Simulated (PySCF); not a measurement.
## Structure elucidation problem

Molecular formula: C5H4F2. Simulated spectra:

1H NMR (400 MHz, computed): δ 4.94 (m, 1H), 2.39 (d, J = 4.8 Hz, 1H), 1.53 (m, 1H), 1.42 (m, 1H).

13C{1H} NMR (computed): δ 88.5 (CH, d, J = 9.2 Hz), 81.2 (C, dd, J = 25.5, 2.8 Hz), 79.0 (CH, dd, J = 305.2, 13.7 Hz), 72.5 (C, dd, J = 282.1, 5.3 Hz), 25.6 (CH2, dd, J = 12.9, 8.1 Hz).

Computational details: spin–spin couplings from B3LYP/pcJ-1 (spin–dipole term only in couplings to heteroatoms), σ from GIAO-PBE0/pcSseg-1, structure optimised with GFN2-xTB, in PySCF 2.14 (one conformer, gas phase, no relativistic terms).

δ = σ(ref) − σ, references computed at the same level: TMS for 1H and 13C.

Task: Choose the structure that fits.
A. C=C1C=C1C(F)F
B. C#C[C@@]1(F)C[C@H]1F
C. C/C(F)=C1C=C\1F
D. C#CC(=C)C(F)F
E. C#C/C(=C/F)CF
F. F/C=C(\F)C1=CC1

Result: B. 

1. The formula gives 3 degrees of unsaturation (1 ring in the answer).
2. 5 carbon signals for 5 carbons: no two carbons are equivalent.
3. Carbon types of the structure: 2 × C, 2 × CH, 1 × CH2, which accounts for all hydrogens.
4. δC 88.5: terminal alkyne carbon; the triple bond shields along its axis, which puts it between sp3 and sp2 carbons.
5. δC 81.2: alkyne carbon; the triple bond shields along its axis, which puts it between sp3 and sp2 carbons.
6. δC 79.0, 72.5, 25.6: three-membered-ring carbon.
7. δH 4.94, 1.53, 1.42: hydrogen on a three-membered-ring carbon.
8. δH 2.39: hydrogen on a terminal alkyne carbon; it lies on the axis of the triple bond, in its shielding cone.

The others: F/C=C(\F)C1=CC1 would give 3 signals for carbon-bound and other non-exchanging H, not 4; C/C(F)=C1C=C\1F would give 2 signals for carbon-bound and other non-exchanging H, not 4; C#C/C(=C/F)CF would give 3 signals for carbon-bound and other non-exchanging H, not 4; C#CC(=C)C(F)F has carbons computed at 136.9, 133.0, 119.2, 92.1, 84.4; C=C1C=C1C(F)F has carbons computed at 148.5, 141.9, 123.8, 117.0, 67.3.

C–F couplings over four or more bonds (about 3 Hz to the para carbon of a fluoroarene) are left out. Common functionals overestimate the size of one-bond C–F couplings by tens of Hz; these are unscaled. Splittings below 1 Hz are ignored in the labels, and close J values are merged. Unscaled 3J(H,H) at this level run about 10 % above measured values. Shifts are as computed. Against solution values, carbons near 30 ppm lie about +3 ppm off and those near 130 ppm about +5 ppm. Of 1309 compounds with measured shifts, 239 miss one by over three times the rms of a fit or turn the order of signals round; such compounds aren't used in these exercises.

Wall-clock times with 11 atoms in the input: PBE0/pcSseg-1 NMR shielding (6 runs), 23 to 31 s each; B3LYP/pcJ-1 indirect spin-spin coupling, 66 s. They ran on one thread of Arm Neoverse N1. This isn't a like-for-like benchmark. The hosts were shared with other jobs.
